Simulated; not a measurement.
Numerical settings for neutral plutonium, [Rn] 5f6 7s2. Method: scalar-relativistic Kohn-Sham, BLYP, spin-unpolarised, spherical densities, point nucleus; computed with a radial shooting solver on a logarithmic mesh with Libxc functionals. The defaults (mesh step 0.008 in ln r, mesh end at 40 bohr or more with all orbitals vanishing there, Anderson mixing 0.5 over 9 steps, residual threshold near 1e-9 with the energy settled to 1e-9 hartree or 1e-11 of itself, here a cap of 75 iterations) give E = -29572.351 hartree and 5f at -1.751 eV in 16 iterations. Run on one thread of a shared host, so times are rough (Intel(R) Xeon(R) 6975P-C): 0.18 s of CPU time, 0.18 s wall, 16 iterations on 2728 mesh points. Changes against that run (0 stands for a change within the tolerance of the run):

setting                    iterations  converged  E (mhartree)  e(5f) (meV)  CPU (s)
mesh step in ln r 0.005            16        yes             0            0     0.27
mesh step in ln r 0.12              4         no      diverged            -     0.01
mesh step in ln r 0.08              4         no      diverged            -     0.02
residual threshold 1e-05           11        yes             0       +0.554     0.15
residual threshold 0.1             10        yes             0        +2.13     0.12
mixing 2.5                         25        yes             0            0     0.29
linear mixing, mixing 1            75         no     +5.37e+05    -1.54e+06      2.5
linear mixing, mixing 0.2          75         no             0            0     0.62
mixing history 3                   19        yes             0            0     0.19
iteration cap 8                     8         no             0        +12.4     0.12

No run marked as converged misses the energy by more than 1 mhartree. A mesh that ends early acts as a hard wall.
